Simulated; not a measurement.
Species: the polonium ion Po73+. Configuration: [Ne] 3s1. All-electron calculation, scalar-relativistic Kohn-Sham, BLYP, spin-polarised, spherical densities, finite nucleus; open shells are filled with parallel spins first (spin-orbit coupling, left out, can overturn this in heavy ions); Fermi nuclear charge, rms radius 5.5628 fm. Program: a radial shooting solver on a logarithmic mesh with Libxc functionals.

Unscreened Slater integrals over Kohn-Sham orbitals (hartree). They are taken over the spin-up orbitals. Empty in this configuration: 3p.

\begin{tabular}{lr}
integral & value \\ \hline
F0(3s,3s) & 5.7932 \\
F0(3s,2p) & 7.5558 \\
G1(3s,2p) & 0.81425 \\
F0(3s,2s) & 7.4400 \\
G0(3s,2s) & 0.66116 \\
F0(3s,1s) & 8.8401 \\
G0(3s,1s) & 0.50031 \\
F0(3s,3p) & 5.8154 \\
G1(3s,3p) & 3.7613 \\
F0(2p,2p) & 15.539 \\
F2(2p,2p) & 7.3332 \\
F0(2p,2s) & 14.610 \\
G1(2p,2s) & 8.4300 \\
F0(2p,1s) & 21.229 \\
G1(2p,1s) & 4.0579 \\
F0(2p,3p) & 7.7353 \\
F2(2p,3p) & 2.0392 \\
G0(2p,3p) & 0.82339 \\
G2(2p,3p) & 0.91594 \\
F0(2s,2s) & 14.039 \\
F0(2s,1s) & 20.007 \\
G0(2s,1s) & 2.1204 \\
F0(2s,3p) & 7.5511 \\
G1(2s,3p) & 0.65226 \\
F0(1s,1s) & 61.540 \\
F0(1s,3p) & 9.0575 \\
G1(1s,3p) & 1.0475 \\
F0(3p,3p) & 5.8541 \\
F2(3p,3p) & 2.9110 \\
\end{tabular}

The run behind this took 0.1 s (wall time) on one thread (processor not recorded).
